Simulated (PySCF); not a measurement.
zinc atom (Zn), singlet.

The PySCF input:
```python
from pyscf import gto, scf, dft

mol = gto.M(
    atom='''
Zn    0.000000    0.000000    0.000000
''',
    basis='cc-pvtz',
    charge=0,
    spin=0,
    verbose=4,
)

mf = dft.RKS(mol)
mf.xc = 'b3lyp'
mf.kernel()
```

What HOMO energy does PySCF with B3LYP/cc-pVTZ give?

-6.50 eV

Estimate the number of basis functions that B3LYP/cc-pVTZ returns for this input.

68
